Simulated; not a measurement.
The nuclear charge of neutral neptunium is varied continuously with 93 electrons held in [Rn] 5f4 6d1 7s2. Method: Dirac Kohn-Sham, PBE, spin-unpolarised, spherical densities, point nucleus; open shells are shared between the two j in proportion to 2j + 1; computed with a radial shooting solver on a logarithmic mesh with Libxc functionals. By the Hellmann-Feynman theorem dE/dZ = E(electron-nucleus)/Z, the electronic potential at the nucleus.

Z	E (hartree)	E(electron-nucleus)/Z (hartree)	HOMO	e(HOMO) (eV)	<r> HOMO (bohr)
92.75	-28678.8184	-800.444	6d5/2	-0.619	3.706
93	-28879.4158	-804.336	6d5/2	-2.075	3.359
93.25	-29080.9871	-808.237	6d5/2	-3.727	3.129
93.5	-29283.5352	-812.150	6d5/2	-5.539	2.956
93.75	-29487.0632	-816.076	6d5/2	-7.490	2.818
94	-29691.5745	-820.017	6d5/2	-9.566	2.704

The central difference of E at Z = 93 is -804.337 hartree, to compare with the third column; the second derivative is -15.6 hartree.

Time and hardware: 6 timed runs behind this took 0.18 to 0.19 s of wall time each (median 0.19 s), on one thread (processor not recorded).
